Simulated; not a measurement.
Reactions of `CC=[N][GeH3]`.

Gas-phase electronic energies from the program, PBE0-D4/def2-TZVP geometries. CCSD(T)/CBS adds triple-zeta CCSD(T) − MP2 to the extrapolated MP2 energy (def2 sets, frozen cores). This one scheme is used for every species. Double bonds are as drawn, so ΔE can hold a change between cis and trans. Elements past krypton have def2 core potentials. For Ge, Se, Sn outer-core shells are correlated without core-valence functions, which leaves a few kJ/mol of doubt a bond. Scalar relativity is left out up to krypton. Each species was taken in one conformer, which may not be the lowest.

```tsv
reaction	CCSD/CBS(def2) (kJ/mol)	CCSD(T)/CBS(def2) (kJ/mol)
`C/C=[N]\[GeH3]` + `[OH][GeH3]` → `[GeH3][O][GeH3]` + `CC=N`	-41	-39
`C/C=[N]\[GeH3]` + `OC(O)F` → `OC(F)[O][GeH3]` + `CC=N`	-42	-41
`C/C=[N]\[GeH3]` + H₂Se → `[GeH3][SeH]` + `CC=N`	-66	-64
`C/C=[N]\[GeH3]` + `F[SiH]1CN1` → `F[SiH]1C[N]1[GeH3]` + `CC=N`	-35	-34
`C/C=[N]\[GeH3]` + `C[O][Sn]([OH])([F])[F]` → `C[O][Sn]([F])([F])[GeH3]` + `C/C=N/O`	116	116
`C/C=[N]\[GeH3]` + `BN` → `BN/C=[N]/[GeH3]` + CH₄	-16	-17
`C/C=[N]\[GeH3]` → `C[CH2][Ge][NH2]`	-96	-94
`C/C=[N]\[GeH3]` + `COCS` → `COCSC` + `C=[N][GeH3]`	19	18
`C/C=[N]\[GeH3]` → `C1[CH2][GeH2][NH]1`	-5	-5
`C/C=[N]\[GeH3]` → `C[C](=N)[GeH3]`	9	8
```

Largest T1 diagnostic: 0.015, for `C[O][Sn]([OH])([F])[F]`.

Wall times of runs on species here: PBE0-D4/def2-TZVP vibrational analysis (17 runs), 1.7 s to 11 min each. They ran on 2 to 4 threads of various AMD EPYC, Arm Neoverse and Intel Xeon processors (where recorded), plus one NVIDIA H100 GPU for 2 of the runs. Some shared hosts and GPUs; development build.
